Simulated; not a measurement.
All-electron atom: neutral vanadium in [Ar] 3d1 4s2 5s2 (not the ground configuration). Method: non-relativistic Kohn-Sham, LDA (Slater exchange, Perdew-Wang correlation), spin-polarised, spherical densities, point nucleus; open shells are filled with parallel spins first; computed with a radial shooting solver on a logarithmic mesh with Libxc functionals.

Radial electron density D(r) = 4 pi r^2 rho(r):

r (bohr),D(r) (e/bohr),spin D(r)
0.005235,2.208,0.00000636
0.006094,2.876,0.00000820
0.007038,3.673,0.0000103
0.008128,4.660,0.0000129
0.009387,5.867,0.0000158
0.01084,7.321,0.0000190
0.01262,9.145,0.0000224
0.01458,11.15,0.0000251
0.01683,13.42,0.0000265
0.01944,15.89,0.0000252
0.02263,18.63,0.0000184
0.02614,21.20,0.00000351
0.03019,23.57,-0.0000243
0.03486,25.51,-0.0000706
0.04026,26.81,-0.000142
0.04687,27.29,-0.000250
0.05413,26.83,-0.000382
0.06251,25.58,-0.000525
0.07219,23.84,-0.000627
0.08405,22.02,-0.000556
0.09706,20.93,-0.0000606
0.1121,20.97,0.00132
0.1295,22.34,0.00441
0.1495,24.77,0.0105
0.1741,27.63,0.0225
0.201,29.46,0.0420
0.2321,29.38,0.0735
0.2681,26.88,0.121
0.3121,22.04,0.195
0.3605,16.60,0.289
0.4163,11.95,0.406
0.4808,9.286,0.541
0.5552,8.865,0.678
0.6464,9.954,0.803
0.7465,11.01,0.873
0.8621,10.95,0.878
0.9956,9.503,0.813
1.159,7.037,0.686
1.339,4.699,0.537
1.546,2.985,0.386
1.785,2.019,0.253
2.062,1.555,0.148
2.4,1.245,0.0698
2.772,0.9312,0.0257
3.201,0.6144,0.00538
3.697,0.3955,0.000438
4.304,0.3269,0.00189
4.971,0.3695,0.00314
5.741,0.4196,0.00211
6.63,0.4034,-0.000272
7.657,0.3116,-0.00213
8.914,0.1833,-0.00244
10.29,0.08528,-0.00166
11.89,0.03019,-0.000779
13.73,0.007980,-0.000259
15.98,0.001398,-0.0000559
18.46,0.0001911,-0.00000918

D(r) has 4 maxima, at r = 0.0469, 0.216, 0.796, 6.02 bohr, and minima at 0.104, 0.533, 4.27 bohr, inside which lie 2.14, 10.44, 21.09 electrons.

Timing: the run behind this needed 0.2 s on one thread (processor not recorded).
